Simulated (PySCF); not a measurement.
## Core levels of In(NHMe2)H3, C2H10InN

Geometry (Å), atoms numbered from 1 in this order:
```xyz
14

In    0.1476    0.2926   -2.0311
N     0.1715    0.3097    0.3576
C     0.9500   -0.8092    0.8762
C    -1.1860    0.3578    0.8875
H     0.6489    1.1817    0.5864
H     1.9723   -0.7667    0.4762
H     0.4946   -1.7528    0.5411
H     0.9929   -0.8138    1.9805
H    -1.2039    0.3907    1.9920
H    -1.7078    1.2401    0.4921
H    -1.7354   -0.5362    0.5576
H     1.8797    0.3144   -2.2501
H    -0.7482    1.7760   -2.2400
H    -0.6957   -1.2283   -2.1826
```

[PySCF 2.14 with density-fitted X2C routines: core levels; PBE0/pcSseg-1 (x2c-TZVPall-2c with s functions decontracted on In), no solvent, finite nuclei, structure from PBE0-D3(BJ)/def2-SVP]

Spinor energies are not binding energies: they lack relaxation and carry the functional's self-interaction error, while the splittings of deep shells compare well with spectra.

**Question.** List the spinor energies −ε of In1 between 25 eV and 9 keV with their spin–orbit splittings (spin–orbit X2C-1e with SNSO screening).

**Answer.** 
```tsv
shell	−ε (eV)	splitting (eV)
2s	4183.7	
2p1/2	3898.4	210.46
2p3/2	3688.0	
3s	803.1	
3p1/2	687.8	38.44
3p3/2	649.3	
3d3/2	445.8	7.72
3d5/2	438.0	
4s	124.96	
4p1/2	86.80	6.74
4p3/2	80.05
```

The PySCF run behind this (14 atoms in its input) needed 2.2 min of wall time on one thread of Arm Neoverse V1, with a peak memory of 1.3 GiB. The host was shared, so the time is rough.
